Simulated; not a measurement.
`[SH][GaH][CH2][SbH2]` + `CCB[SeH]` → `[SH][GaH][BH][SeH]` + `CC[CH2][SbH2]`  (redistribution)

Computed with an electronic-structure code on PBE0-D4/def2-TZVP structures; ΔE is electronic, products minus reactants. CCSD(T)/CBS adds triple-zeta CCSD(T) − MP2 to the extrapolated MP2 energy (def2 sets, frozen cores). DFT in def2-TZVPP. B3LYP here is the variant with VWN-RPA as its local correlation; programs differ in this. Elements past krypton have def2 core potentials. For Ga, Sb, Se outer-core shells are correlated without core-valence functions, which leaves a few kJ/mol of doubt a bond. Scalar relativity is left out up to krypton. One conformer a species, not always the lowest.

**Question.** Is it downhill or uphill in electronic energy at CCSD(T)/CBS, and by how much? (Best estimate.)

**Answer.** Computed: Uphill: ΔE = +54.9 kJ/mol.

**Question.** What do these levels give: PBE-D4, PBE0-D4, B3LYP-D4, ωB97M-V, B2PLYP, r2SCAN, HF/def2-TZVPP, MP2/def2-TZVPP, SCS-MP2/def2-TZVPP, CCSD/def2-TZVPP, HF/CBS(def2), CCSD/CBS(def2)? (Estimate.)

**Answer.** Computed: PBE-D4 48.2, PBE0-D4 51.2, B3LYP-D4 51.4, ωB97M-V 55.7, B2PLYP 53.2, r2SCAN 54.2, HF/def2-TZVPP 53.0, MP2/def2-TZVPP 60.3, SCS-MP2/def2-TZVPP 56.3, CCSD/def2-TZVPP 52.9, HF/CBS(def2) 53.6, CCSD/CBS(def2) 54.7 kJ/mol.

Largest T1 diagnostic among the species: 0.014.

From PBE to PBE0 (25 % exact exchange), in def2-TZVPP and without D4, ΔE moves by +3.2 kJ/mol.

Wall-clock times of runs on species here (8 to 13 atoms): PBE-D4/def2-TZVPP single point (4 runs), 2.5 to 4.1 s each; B3LYP-D4/def2-TZVPP single point (4 runs), 4.2 to 9 s each; PBE0-D4/def2-TZVP relaxation (4 runs), 18 s to 2.9 min each; PBE0-D4/def2-TZVP vibrational analysis (2 runs), 2.6 to 4.4 min each. They ran on 4 threads of various Arm Neoverse and Intel Xeon processors. The hosts were shared, so the times are rough. The program was a development build.
